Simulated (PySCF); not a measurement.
PySCF was given this input:
```python
from pyscf import gto, scf, dft

mol = gto.M(
    atom='''
Si    1.035832   -0.574106    0.027596
Si   -0.912794    0.450809   -0.023222
H     2.015103    0.574737    0.020044
H    -1.726506    1.690621   -0.060588
H    -2.011135   -0.539201   -0.020689
''',
    basis='aug-cc-pvdz',
    charge=0,
    spin=1,
    verbose=3,
)

mf = dft.UKS(mol)
mf.xc = 'blyp'
mf.kernel()
mf.analyze()
```

Task: What does this run give for the nuclear repulsion energy, number of basis functions, HOMO energy, total energy, dipole moment, <S^2>?

Result: 
```json
{
 "nuclear_repulsion_energy": "69.5369 Eh",
 "number_of_basis_functions": "81",
 "HOMO energy": "-5.43 eV",
 "total_energy": "-580.6667 Eh",
 "dipole_moment": "1.06 D",
 "<S^2>": "0.753"
}
```

These values belong to the state on which the SCF converged, which isn't shown to be the lowest.
